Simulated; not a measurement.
Results of a calculation; reference values are marked as such.
The erbium ion Er4+, 64 electrons, occupied as [Xe] 4f10. Code: a radial shooting solver on a logarithmic mesh with Libxc functionals. Model: Dirac Kohn-Sham, Wu-Cohen GGA, spin-unpolarised, spherical densities, finite nucleus; open shells fill j = l - 1/2 first; Fermi nuclear charge, rms radius 5.2516 fm.

Unscreened Slater integrals over Kohn-Sham orbitals (hartree). Large and small components are both included. Empty in this configuration: 5d3/2.

F0(4f7/2,4f7/2): 1.2636
F2(4f7/2,4f7/2): 0.60141
F4(4f7/2,4f7/2): 0.37743
F6(4f7/2,4f7/2): 0.27156
F0(4f7/2,4f5/2): 1.2718
F2(4f7/2,4f5/2): 0.60552
F4(4f7/2,4f5/2): 0.38006
G2(4f7/2,4f5/2): 0.60382
G4(4f7/2,4f5/2): 0.37905
G6(4f7/2,4f5/2): 0.27275
F0(4f7/2,5p3/2): 0.77206
F2(4f7/2,5p3/2): 0.25810
G2(4f7/2,5p3/2): 0.12437
G4(4f7/2,5p3/2): 0.098286
F0(4f7/2,5p1/2): 0.81264
G4(4f7/2,5p1/2): 0.11464
F0(4f7/2,5d3/2): 0.61508
F2(4f7/2,5d3/2): 0.16196
G3(4f7/2,5d3/2): 0.061321
G5(4f7/2,5d3/2): 0.047185
F0(4f5/2,4f5/2): 1.2801
F2(4f5/2,4f5/2): 0.60977
F4(4f5/2,4f5/2): 0.38280
F0(4f5/2,5p3/2): 0.77387
F2(4f5/2,5p3/2): 0.25592
G2(4f5/2,5p3/2): 0.12126
G4(4f5/2,5p3/2): 0.096202
F0(4f5/2,5p1/2): 0.81472
G2(4f5/2,5p1/2): 0.14407
F0(4f5/2,5d3/2): 0.61605
F2(4f5/2,5d3/2): 0.16006
G1(4f5/2,5d3/2): 0.071017
G3(4f5/2,5d3/2): 0.059763
F0(5p3/2,5p3/2): 0.63918
F2(5p3/2,5p3/2): 0.34660
F0(5p3/2,5p1/2): 0.65830
G2(5p3/2,5p1/2): 0.35217
F0(5p3/2,5d3/2): 0.54615
F2(5p3/2,5d3/2): 0.27693
G1(5p3/2,5d3/2): 0.33608
G3(5p3/2,5d3/2): 0.20897
F0(5p1/2,5p1/2): 0.67998
F0(5p1/2,5d3/2): 0.55668
G1(5p1/2,5d3/2): 0.31674
F0(5d3/2,5d3/2): 0.48778
F2(5d3/2,5d3/2): 0.25941

Cost: the calculation behind this took 0.29 s of wall time on one thread (processor not recorded).
